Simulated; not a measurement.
Values are calculated unless marked as measured or tabulated.
Isoelectronic series with 8 electrons, all held in the configuration [He] 2s2 2p4, which need not be the ground one along the series. Code: a radial shooting solver on a logarithmic mesh with Libxc functionals. Model: scalar-relativistic Kohn-Sham, SCAN, spin-polarised, spherical densities, finite nucleus; open shells are filled with parallel spins first (spin-orbit coupling, left out, can overturn this in heavy ions); meta-GGA in the generalised Kohn-Sham scheme; Fermi nuclear charge, rms radius of each element as measured or else 0.836 A^(1/3) + 0.57 fm. Total energies (hartree) and mean radii <r> (bohr):

ion,E (hartree),2p down,2p up
Tm61+,-8462.5780,0.07302,0.07284
Lu63+,-9008.9344,0.07064,0.07048
Ta65+,-9576.3918,0.06840,0.06825
Re67+,-10165.4199,0.06628,0.06613
Ir69+,-10776.6491,0.06427,0.06413
Au71+,-11410.7592,0.06236,0.06223
Tl73+,-12068.4669,0.06054,0.06042
Bi75+,-12750.5468,0.05882,0.05870
At77+,-13457.9093,0.05717,0.05706
Fr79+,-14191.0720,0.05559,0.05549
Ac81+,-14951.8225,0.05409,0.05399
Pa83+,-15740.6534,0.05265,0.05256
Np85+,-16558.8249,0.05127,0.05118
Am87+,-17407.0110,0.04994,0.04986
Bk89+,-18288.6874,0.04867,0.04860
Es91+,-19203.3002,0.04745,0.04738
Md93+,-20153.1779,0.04628,0.04621
Lr95+,-21140.0697,0.04514,0.04508
Db97+,-22166.6991,0.04405,0.04399
Bh99+,-23234.9656,0.04300,0.04294
Mt101+,-24346.7317,0.04198,0.04193
Rg103+,-25505.5840,0.04100,0.04095

Run times: 22 timed runs behind this took 0.12 to 0.24 s of wall time each (median 0.2 s), on one thread (processor not recorded).
